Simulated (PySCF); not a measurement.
Precursor series Nb Cl-CH3. Isolated molecules, 0 K electronic values unless said otherwise. One relaxed conformer stands for each flexible species; it need not be the lowest.

Computed with PySCF with TPSSh-D3(BJ)/def2-TZVP // BP86-D3(BJ)/def2-SVP. All candidates: neutral, multiplicity 1. 

The LUMO comes out as -3.90 eV and the HOMO is -7.43 eV. The HOMO–LUMO gap is 3.53 eV.

Which member has these values?
A. [Nb(Cl)4(CH3)]
B. [Nb(Cl)3(CH3)2]
C. [Nb(Cl)2(CH3)3]
D. [Nb(Cl)5]

B, [Nb(Cl)3(CH3)2]. The others give [Nb(Cl)4(CH3)]: -4.34 eV, -8.17 eV, 3.83 eV; [Nb(Cl)2(CH3)3]: -3.41 eV, -7.28 eV, 3.87 eV; [Nb(Cl)5]: -4.81 eV, -8.51 eV, 3.69 eV
